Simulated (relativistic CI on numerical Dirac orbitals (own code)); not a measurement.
# Lv XLVII: q coefficients and field-shift factors

These numbers are calculated, not measured: Dirac-Coulomb-Breit CI, separate exchange-only KLI orbitals for each configuration, derivatives by finite differences, unscaled Slater integrals, QED left out (own radial code, finite nucleus).

Configuration list (outside the closed core [Kr] 4d10 4f14 5s2): 5p6.5d2, 5p6.5d.5f, 5p5.5d3, 5p6.5f2, 5p4.5d4, 5p6.5d.6s, 5p6.5f.6s, 5p6.5d.6p. Levels of other configurations are missing.

With x = (α/α₀)² − 1 an excitation energy changes as ω = ω₀ + qx; K = 2q/ω₀ is the relative enhancement. Terms are leading LS components, so labels can repeat. The field-shift factor is F = δν/δ⟨r²⟩ for the transition from the lowest level.

Lowest level 5p6.5d2 3F_2.

| Level | ω₀ (cm⁻¹) | q (cm⁻¹) | K | F (GHz/fm²) |
| --- | --- | --- | --- | --- |
| 5p6.5d2 3P_0 | 62039 | 6694 | 0.216 | 0.739 |
| 5p6.5d2 3F_3 | 404009 | 422900 | 2.09 | 210 |
| 5p6.5d2 3P_2 | 431261 | 423300 | 1.96 | 213 |
| 5p6.5d2 3P_1 | 441667 | 425000 | 1.92 | 212 |
| 5p6.5d2 1G_4 | 446733 | 423700 | 1.9 | 217 |
| 5p6.5d2 3F_4 | 831217 | 845700 | 2.03 | 424 |
| 5p6.5d2 1D_2 | 851237 | 847000 | 1.99 | 432 |
| 5p6.5d2 1S_0 | 909540 | 846500 | 1.86 | 435 |
| 5p5.5d3 3D°_2 | 1470211 | 108100 | 0.147 | 433 |
| 5p5.5d3 5D°_1 | 1490577 | 117600 | 0.158 | 440 |
| 5p5.5d3 3P°_0 | 1494723 | 106700 | 0.143 | 436 |
| 5p5.5d3 3F°_3 | 1508604 | 106700 | 0.141 | 436 |
| 5p5.5d3 5F°_3 | 1837437 | 524900 | 0.571 | 651 |

At this charge energies of transitions that change n are usually good to better than 1 %, and those within a shell (Δn = 0) to a few per cent.
